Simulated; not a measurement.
Reaction (formal exchange of groups at the Al–N bond): `[CH3][Al]([NH2])[CH2]F` + CH₄ → `[CH3][Al]([CH3])[CH2]F` + NH₃

Computed with an electronic-structure code on PBE0-D4/def2-TZVP structures; ΔE is electronic, products minus reactants. CBS: MP2 limit from def2 TZ/QZ plus the TZ coupled-cluster correction, frozen cores. This one scheme is used for every species. DFT in def2-TZVPP. HSE06 is defined as in plane-wave codes. Each species was taken in one conformer, which may not be the lowest.

(1) Is it downhill or uphill in electronic energy at CCSD(T)/CBS, and by how much? (Estimate.)

(2) What do these levels give: revPBE-D4, B97M-V, PBE0-D4, HSE06-D4, r2SCAN, BHLYP, CAM-B3LYP, LC-ωPBE, HF/def2-SVP, CCSD(T)/def2-TZVPP, MP2/def2-QZVPP, MP2/CBS(def2)? (Best estimate.)

Largest T1 diagnostic among the species: 0.011.

Answers

(1) Computed: Uphill: ΔE = +24.7 kcal/mol.

(2) Computed: revPBE-D4 23.4, B97M-V 25.0, PBE0-D4 23.6, HSE06-D4 23.6, r2SCAN 25.1, BHLYP 26.1, CAM-B3LYP 26.0, LC-ωPBE 24.3, HF/def2-SVP 27.1, CCSD(T)/def2-TZVPP 25.0, MP2/def2-QZVPP 25.3, MP2/CBS(def2) 25.2 kcal/mol.

In def2-TZVPP, CCSD(T) changes the Hartree–Fock value by −1.7 kcal/mol (the triples alone add −0.2 kcal/mol) and MP2 changes it by −1.2 kcal/mol. At CCSD(T), def2-SVP lies +2.1 kcal/mol from the extrapolated value and def2-TZVPP +0.3 kcal/mol.

Wall times of runs on species here (4 to 13 atoms): revPBE-D4/def2-TZVPP single point (4 runs), 0.25 to 1.8 s each; PBE0-D4/def2-TZVP vibrational analysis (4 runs), 1.7 s to 2.6 min each. They ran on 2 to 4 threads of various AMD EPYC and Arm Neoverse processors (where recorded). Some hosts were shared, and the program was a development build.
